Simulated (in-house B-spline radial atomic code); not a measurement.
Settings and results of a run for Pa+. Computed with an all-electron radial atomic-structure program (B-spline basis): scalar-relativistic (X2C) r2SCAN0, spin-polarised, spherical fractional occupations, Fermi nucleus of rms radius 5.69952 fm.

Command:
```bash
python run_scf.py task.json out
```
Settings (nuclear radius in fm, mass in u):
```
Z                91
configuration    [Rn] 5f2 7s2
hamiltonian      x2c
method           r2scan0
spin_polarised   True
nucleus          fermi
rms_radius       5.69952
atomic_mass      231.03588
speed_of_light   137.035999084
```

Output (hartree, bohr):
```
 radial grid: 80 intervals, B-splines of order 8, outer radius 60 bohr

 iter        energy (Eh)    residual
    1      -27213.997852    2.21e-01
    2      -27214.018569    3.79e-03
    3      -27214.019050    1.71e-03
    4      -27214.019064    7.62e-04
    5      -27214.019069    1.63e-04
    6      -27214.019069    4.23e-05
    7      -27214.019069    1.88e-05
    8      -27214.019069    3.67e-06
    9      -27214.019069    9.95e-07
   10      -27214.019069    3.41e-07

 total energy                    -27214.01907
 kinetic                           33138.5203
 electron-nucleus                 -70061.6532
 Hartree                           10184.0251
 exact exchange                     -116.9251
 exchange-correlation               -357.9861

 orbital      occ     eigenvalue          <r>       <r^2>       <1/r>       r_max
 1s up      1.000     -4142.2909    0.0129424 0.000241654     138.454    0.007217
 1s down    1.000     -4142.2910    0.0129424 0.000241654     138.454    0.007217
 2s up      1.000      -773.7989    0.0572421  0.00395644     33.0934     0.04889
 2s down    1.000      -773.7991     0.057242  0.00395643     33.0934     0.04889
 2p up      3.000      -650.4847    0.0533025  0.00349997     24.4097     0.04099
 2p down    3.000      -650.4849    0.0533025  0.00349996     24.4098     0.04099
 3s up      1.000      -196.0431     0.149482   0.0257381     11.7036       0.139
 3s down    1.000      -196.0347     0.149479   0.0257371     11.7039       0.139
 3p up      3.000      -161.3274     0.152989   0.0272863     9.43741      0.1408
 3p down    3.000      -161.3185     0.152986   0.0272851     9.43769      0.1408
 3d up      5.000      -128.3713     0.140226   0.0229999     8.54264      0.1155
 3d down    5.000      -128.3637     0.140221   0.0229982     8.54293      0.1155
 4s up      1.000       -50.4479     0.325695    0.119854     4.89993      0.3102
 4s down    1.000       -50.4433     0.325716    0.119868     4.89937      0.3102
 4p up      3.000       -38.9515      0.34863     0.13819     4.10957      0.3293
 4p down    3.000       -38.9480     0.348648    0.138201     4.10916      0.3293
 4d up      5.000       -26.4805     0.363918     0.15252      3.6489       0.334
 4d down    5.000       -26.4765     0.363921    0.152513     3.64863       0.334
 5s up      1.000       -11.4983     0.685795    0.525584     2.11377      0.6491
 5s down    1.000       -11.4721     0.684894    0.524181      2.1175      0.6486
 5p up      3.000        -7.9332     0.767548    0.661101     1.77889      0.7168
 5p down    3.000        -7.8951      0.76613    0.658653     1.78306       0.716
 4f up      7.000       -13.4974     0.362442    0.154014     3.28403      0.2916
 4f down    7.000       -13.4882     0.362451    0.154001     3.28371      0.2917
 5d up      5.000        -3.9043     0.909579    0.940119     1.45363      0.8165
 5d down    5.000        -3.8474     0.907204     0.93541     1.45843       0.815
 6s up      1.000        -2.1026      1.51544     2.56413    0.885127       1.392
 6s down    1.000        -2.0535      1.52315     2.59138    0.879435       1.394
 6p up      3.000        -1.1994      1.83582     3.78718    0.705949       1.642
 6p down    3.000        -1.1605      1.85076     3.85242    0.699013       1.647
 5f up      2.000        -0.3258      1.56967     3.08621    0.859729       1.119
 7s up      1.000        -0.3840      3.78598     15.9711    0.333133       3.406
 7s down    1.000        -0.3746      3.85516     16.5654    0.326662       3.464
```

Time taken, with all properties: 0.92 s on 1 thread of Arm Neoverse V2, with other jobs on the host.

Caution: exact exchange at fractional occupations of open shells leaves self-interaction of up to several eV.

One-electron X2C: radii and densities carry no picture-change correction, so inner-shell <1/r> comes out high (for 1s by about 2 % at Z = 33, 5 % at 54, 10 % at 75, 30 % at 118) and <r> low.
